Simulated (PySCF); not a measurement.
PySCF input (M06-2X/def2-TZVPD):

```python
from pyscf import gto, scf, dft

mol = gto.M(
    atom='''
    Cs   -0.00000000   -0.00000000   -0.69879313
    Cl    0.00000000    0.00000000    2.26080130
    ''',
    basis='def2-tzvpd',
    ecp='def2-tzvp',
    charge=1,
    spin=1,
    symmetry='C2v',
    verbose=4,
)

mf = dft.UKS(mol, xc='m062x').density_fit(auxbasis='def2-universal-jkfit')
mf.grids.level = 4
mf.conv_tol = 1e-9
mf.max_cycle = 100
mf.max_memory = 1500
mf.kernel()
if not mf.converged:
    mf = mf.newton()
    mf.kernel(mf.make_rdm1())
mf.analyze()
```

Output:

```
ECP def2-tzvp not found for  Cl
PySCF version 2.14.0

[INPUT] verbose = 4
[INPUT] num. atoms = 2
[INPUT] num. electrons = 25
[INPUT] charge = 1
[INPUT] spin (= nelec alpha-beta = 2S) = 1
[INPUT] symmetry C2v subgroup None
[INPUT] Mole.unit = angstrom
[INPUT] Symbol           X                Y                Z      unit          X                Y                Z       unit  Magmom
[INPUT]  1 Cs     0.000000000000   0.000000000000  -0.698793130000 AA    0.000000000000   0.000000000000  -1.320527633428 Bohr   0.0
[INPUT]  2 Cl     0.000000000000   0.000000000000   2.260801300000 AA    0.000000000000   0.000000000000   4.272295279061 Bohr   0.0

nuclear repulsion = 27.3564892709843
point group symmetry = Coov, use subgroup C2v
symmetry origin: [ 0.00000000e+00  0.00000000e+00 -1.31230987e-09]
symmetry axis x: [1. 0. 0.]
symmetry axis y: [0. 1. 0.]
symmetry axis z: [0. 0. 1.]
num. orbitals of irrep A1 = 35
num. orbitals of irrep A2 = 7
num. orbitals of irrep B1 = 18
num. orbitals of irrep B2 = 18
number of shells = 28
number of NR pGTOs = 115
number of NR cGTOs = 78
basis = def2-tzvpd
ecp = def2-tzvp

******** <class 'pyscf.df.df_jk.DFSymAdaptedUKS'> ********
method = DFSymAdaptedUKS
initial guess = minao
damping factor = 0
level_shift factor = 0
DIIS = <class 'pyscf.scf.diis.CDIIS'>
diis_start_cycle = 1
diis_space = 8
diis_damp = 0
SCF conv_tol = 1e-09
SCF conv_tol_grad = None
SCF max_cycles = 100
direct_scf = False
number electrons alpha = 13  beta = 12
XC library pyscf.dft.libxc version 7.1.2
    S. Lehtola, C. Steigemann, M. J. T. Oliveira, and M. A. L. Marques,  SoftwareX 7, 1–5 (2018)
XC functionals = m062x
    Y. Zhao and D. G. Truhlar,  Theor. Chem. Acc. 120, 215 (2008)
    Y. Zhao and D. G. Truhlar,  Theor. Chem. Acc. 120, 215 (2008)
radial grids:
    Treutler-Ahlrichs [JCP 102, 346 (1995); DOI:10.1063/1.469408] (M4) radial grids

becke partition: Becke, JCP 88, 2547 (1988); DOI:10.1063/1.454033
pruning grids: <function nwchem_prune>
grids dens level: 4
symmetrized grids: C2v
atomic radii adjust function: <function treutler_atomic_radii_adjust>
small_rho_cutoff = 0
Freeze 0 electrons in irreps []
    25 free electrons in irreps A1 A2 B1 B2
[...]
beta  HOMO (A1) = -0.575865819327252  LUMO (B2) = -0.364897561034276
  HOMO = -0.575865819327  LUMO = -0.364897561034  gap/eV = 5.74074
Extra cycle  E= -480.060008245719  delta_E= -4e-11  |g|= 2.44e-06  |ddm|= 1.25e-05
converged SCF energy = -480.060008245719  <S^2> = 0.75284034  2S+1 = 2.0028383
**** SCF Summaries ****
Total Energy =                        -480.060008245718677
Nuclear Repulsion Energy =              27.356489270984333
One-electron Energy =                 -718.147930332856276
Two-electron Energy =                  210.731432816153244
Two-electron Coulomb Energy =          241.920652849038419
DFT Exchange-Correlation Energy =      -31.189220032885189
HOMO-LUMO gap [eV] =                     5.740738714377228
Wave-function symmetry = B2
alpha occupancy for each irrep:     A1   A2   B1   B2
                                     7    0    3    3
beta  occupancy for each irrep:     A1   A2   B1   B2
                                     7    0    3    2
**** MO energy ****
alpha MO #1 (A1 #1), energy= -102.872760198509 occ= 1
alpha MO #2 (A1 #2), energy= -10.0293491435223 occ= 1
alpha MO #3 (B2 #1), energy= -7.76593582291452 occ= 1
alpha MO #4 (A1 #3), energy= -7.74483176836802 occ= 1
alpha MO #5 (B1 #1), energy= -7.74470040886437 occ= 1
alpha MO #6 (A1 #4), energy= -1.3144637256736 occ= 1
alpha MO #7 (A1 #5), energy= -1.12631441352347 occ= 1
alpha MO #8 (A1 #6), energy= -0.774746361520929 occ= 1
alpha MO #9 (B2 #2), energy= -0.76767727746194 occ= 1
alpha MO #10 (B1 #2), energy= -0.766567514281297 occ= 1
alpha MO #11 (B2 #3), energy= -0.64699934702425 occ= 1
alpha MO #12 (B1 #3), energy= -0.599926138021209 occ= 1
alpha MO #13 (A1 #7), energy= -0.595565844274574 occ= 1
alpha MO #14 (A1 #8), energy= -0.169032917877736 occ= 0
alpha MO #15 (A1 #9), energy= -0.115218016877382 occ= 0
alpha MO #16 (B2 #4), energy= -0.115164069843104 occ= 0
alpha MO #17 (B1 #4), energy= -0.113812587167108 occ= 0
alpha MO #18 (A2 #1), energy= -0.112575178927878 occ= 0
alpha MO #19 (A1 #10), energy= -0.112506113458723 occ= 0
alpha MO #20 (B2 #5), energy= -0.10779045526731 occ= 0
alpha MO #21 (B1 #5), energy= -0.105537403239923 occ= 0
alpha MO #22 (A1 #11), energy= -0.0890622726560548 occ= 0
alpha MO #23 (A1 #12), energy= -0.059584698763626 occ= 0
alpha MO #24 (B2 #6), energy= -0.0549448432609001 occ= 0
alpha MO #25 (B1 #6), energy= -0.0516472478604122 occ= 0
alpha MO #26 (A1 #13), energy= -0.0402926017430424 occ= 0
alpha MO #27 (A2 #2), energy= -0.0402236006649179 occ= 0
alpha MO #28 (A1 #14), energy= -0.0350484568328953 occ= 0
alpha MO #29 (B2 #7), energy= -0.0312864888136826 occ= 0
alpha MO #30 (B1 #7), energy= -0.0308437192435829 occ= 0
alpha MO #31 (A1 #15), energy= -0.0217586892514311 occ= 0
alpha MO #32 (B2 #8), energy= -0.00990235646200155 occ= 0
alpha MO #33 (A1 #16), energy= -0.00946442191143018 occ= 0
alpha MO #34 (B1 #8), energy= -0.00783825586601594 occ= 0
alpha MO #35 (A1 #17), energy= 0.0517115564562819 occ= 0
alpha MO #36 (A2 #3), energy= 0.0523164513860702 occ= 0
alpha MO #37 (A1 #18), energy= 0.0747151355773564 occ= 0
alpha MO #38 (B2 #9), energy= 0.101509705332958 occ= 0
alpha MO #39 (B1 #9), energy= 0.111588090224215 occ= 0
alpha MO #40 (A1 #19), energy= 0.117030773625491 occ= 0
alpha MO #41 (A2 #4), energy= 0.2131294199818 occ= 0
alpha MO #42 (A1 #20), energy= 0.213142597328566 occ= 0
alpha MO #43 (B2 #10), energy= 0.214012911641561 occ= 0
alpha MO #44 (B1 #10), energy= 0.214619602899923 occ= 0
alpha MO #45 (A1 #21), energy= 0.235915455154385 occ= 0
alpha MO #46 (A1 #22), energy= 0.319304866774107 occ= 0
alpha MO #47 (B2 #11), energy= 0.331619038597907 occ= 0
alpha MO #48 (B1 #11), energy= 0.338739089348524 occ= 0
alpha MO #49 (A1 #23), energy= 0.354352836528864 occ= 0
alpha MO #50 (B2 #12), energy= 0.370832059789734 occ= 0
alpha MO #51 (B1 #12), energy= 0.379083916217361 occ= 0
alpha MO #52 (A1 #24), energy= 0.439486609343412 occ= 0
alpha MO #53 (A2 #5), energy= 0.441040653664729 occ= 0
alpha MO #54 (B2 #13), energy= 0.481616980135922 occ= 0
alpha MO #55 (B1 #13), energy= 0.499235652605268 occ= 0
alpha MO #56 (A1 #25), energy= 0.502245317842895 occ= 0
alpha MO #57 (A1 #26), energy= 0.63705808860135 occ= 0
alpha MO #58 (A1 #27), energy= 0.825860331054592 occ= 0
alpha MO #59 (A1 #28), energy= 1.71866954904578 occ= 0
alpha MO #60 (A2 #6), energy= 1.72412058864793 occ= 0
alpha MO #61 (B2 #14), energy= 1.75044177424344 occ= 0
alpha MO #62 (B1 #14), energy= 1.78178787457387 occ= 0
alpha MO #63 (A1 #29), energy= 1.78501698092933 occ= 0
alpha MO #64 (B2 #15), energy= 1.87257172245765 occ= 0
alpha MO #65 (B1 #15), energy= 1.87968020545448 occ= 0
alpha MO #66 (A1 #30), energy= 1.88320032654559 occ= 0
alpha MO #67 (A2 #7), energy= 1.89207289122775 occ= 0
alpha MO #68 (B2 #16), energy= 1.89597822227544 occ= 0
alpha MO #69 (B1 #16), energy= 1.92413613320482 occ= 0
alpha MO #70 (A1 #31), energy= 1.93942614205434 occ= 0
alpha MO #71 (B2 #17), energy= 2.07512611590504 occ= 0
alpha MO #72 (B1 #17), energy= 2.11649568660136 occ= 0
alpha MO #73 (A1 #32), energy= 2.2134696713378 occ= 0
alpha MO #74 (B2 #18), energy= 10.5815193672601 occ= 0
alpha MO #75 (B1 #18), energy= 10.6259455008569 occ= 0
alpha MO #76 (A1 #33), energy= 10.6999174881714 occ= 0
alpha MO #77 (A1 #34), energy= 19.6423649047423 occ= 0
alpha MO #78 (A1 #35), energy= 24.6447945852068 occ= 0
beta  MO #1 (A1 #1), energy= -102.861284554948 occ= 1
beta  MO #2 (A1 #2), energy= -10.0263624854269 occ= 1
beta  MO #3 (A1 #3), energy= -7.74135205345323 occ= 1
beta  MO #4 (B1 #1), energy= -7.74112964131363 occ= 1
beta  MO #5 (B2 #1), energy= -7.73627897371878 occ= 1
beta  MO #6 (A1 #4), energy= -1.31426592045622 occ= 1
beta  MO #7 (A1 #5), energy= -1.06089912833386 occ= 1
beta  MO #8 (A1 #6), energy= -0.772883245733897 occ= 1
beta  MO #9 (B2 #2), energy= -0.767016059158591 occ= 1
beta  MO #10 (B1 #2), energy= -0.76650023599464 occ= 1
beta  MO #11 (B1 #3), energy= -0.579224247244278 occ= 1
beta  MO #12 (A1 #7), energy= -0.575865819327252 occ= 1
beta  MO #13 (B2 #3), energy= -0.364897561034276 occ= 0
beta  MO #14 (A1 #8), energy= -0.171232374993881 occ= 0
beta  MO #15 (A1 #9), energy= -0.119355429119259 occ= 0
beta  MO #16 (B2 #4), energy= -0.114604664793072 occ= 0
beta  MO #17 (B1 #4), energy= -0.114041643161023 occ= 0
beta  MO #18 (A2 #1), energy= -0.113359130530798 occ= 0
beta  MO #19 (A1 #10), energy= -0.112952446980951 occ= 0
beta  MO #20 (B2 #5), energy= -0.107235189746852 occ= 0
beta  MO #21 (B1 #5), energy= -0.105737866878986 occ= 0
beta  MO #22 (A1 #11), energy= -0.0929634533845683 occ= 0
beta  MO #23 (A1 #12), energy= -0.0588248332645187 occ= 0
beta  MO #24 (B1 #6), energy= -0.0533451955820947 occ= 0
[...]
```
